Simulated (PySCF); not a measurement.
[Cr(=O)2(OCH3)2], neutral singlet in the gas phase. 

Z-matrix (Å, degrees):
```
Cr
O 1 1.5720
O 1 1.5721 2 112.68
O 1 1.7475 2 109.42 3 -120.76
C 4 1.4168 1 123.24 2 -36.11
H 5 1.1110 4 108.30 1 167.19
H 5 1.1132 6 109.44 4 121.18
H 5 1.1136 6 108.86 7 118.38
O 1 1.7481 2 108.59 3 121.10
C 9 1.4171 1 122.62 2 -160.72
H 10 1.1110 9 108.29 1 169.32
H 10 1.1133 11 109.46 9 121.11
H 10 1.1137 11 108.89 12 118.38
```
Charge 0, multiplicity 1.

All levels are single points at this geometry (BP86-D3(BJ)/def2-SVP); Pople sets use spherical d functions. Orbital energies aren't observables, and empty levels follow the basis.

```
level                                     HOMO (eV)  LUMO (eV)  gap (eV)  dipole (D)  vertical IE, Delta-SCF (eV)
----------------------------------------  ---------  ---------  --------  ----------  ---------------------------
TPSSh-D3(BJ)/def2-TZVP in PySCF               -7.85      -3.95      3.90        3.39                            –
B3LYP/3-21G in PySCF                          -7.95      -3.28      4.67        3.37                            –
B3LYP/6-311+G** (LANL2DZ on Cr) in PySCF      -8.49      -4.10      4.39        3.42                            –
PBE/6-31G* (LANL2DZ on Cr) in PySCF           -6.98      -4.11      2.87        3.43                            –
HF/3-21G in PySCF                            -12.27       0.27     12.53        3.21                            –
HF/6-31G* (LANL2DZ on Cr) in PySCF           -12.47      -0.16     12.30        3.18                            –
```
